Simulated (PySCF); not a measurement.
1-fluorosilolane (C₄H₉FSi), SMILES F[SiH]1CCCC1. Atoms are numbered in the order given.

```xyz
15

F     -0.6349     1.8910    -0.8734
Si    -0.2816     0.8798     0.3667
C      1.4384     0.1309     0.1757
C      1.1447    -1.2625    -0.4283
C     -0.1307    -1.8231     0.2315
C     -1.2373    -0.7406     0.1914
H     -0.5130     1.6637     1.6103
H      1.8969     0.0251     1.1756
H      2.1296     0.7322    -0.4345
H      1.9946    -1.9542    -0.3083
H      0.9730    -1.1608    -1.5148
H      0.0952    -2.0762     1.2829
H     -0.4539    -2.7593    -0.2521
H     -1.7316    -0.7284    -0.7963
H     -2.0251    -0.9059     0.9418
```

Geometry: B3LYP-D3(BJ)/def2-SVP. The values are those of a single conformer.

These are PySCF with PBE0/def2-TZVP values and carry that method's errors.

ESP charges are fitted to the potential on shells at 1.4 to 2.0 van der Waals radii. Atomic charges (e):

```csv
atom,ESP fit,Löwdin,IAO,meta-Löwdin,Mulliken
F1,-0.32,-0.03,-0.55,-0.51,-0.34
Si2,0.62,0.24,1.22,1.05,0.57
C3,-0.30,-0.37,-0.59,-0.48,-0.37
C4,-0.01,-0.28,-0.25,-0.20,-0.19
C5,-0.02,-0.28,-0.25,-0.19,-0.19
C6,-0.35,-0.37,-0.59,-0.48,-0.37
H7,-0.13,-0.04,-0.15,-0.12,-0.05
H8,0.08,0.15,0.15,0.12,0.12
H9,0.09,0.14,0.16,0.13,0.13
H10,0.02,0.13,0.14,0.11,0.11
H11,0.05,0.14,0.13,0.10,0.11
H12,0.05,0.14,0.13,0.10,0.10
H13,0.02,0.13,0.14,0.11,0.12
H14,0.12,0.15,0.16,0.13,0.13
H15,0.08,0.14,0.15,0.13,0.13
```

Computed Mayer and Wiberg (Löwdin basis) orders of the bonds:
| bond | Mayer | Wiberg |
|---|---|---|
| F1–Si2 | 1.06 | 1.64 |
| Si2–C3 | 1.01 | 1.08 |
| C3–C4 | 1.00 | 1.22 |
| C4–C5 | 1.00 | 1.20 |
| Si2–C6 | 1.00 | 1.08 |
| C5–C6 | 0.99 | 1.22 |
| Si2–H7 | 0.94 | 0.91 |
| C3–H8 | 0.93 | 0.84 |
| C3–H9 | 0.94 | 0.86 |
| C4–H10 | 0.95 | 0.86 |
| C4–H11 | 0.96 | 0.85 |
| C5–H12 | 0.96 | 0.85 |
| C5–H13 | 0.95 | 0.86 |
| C6–H14 | 0.93 | 0.84 |
| C6–H15 | 0.95 | 0.86 |
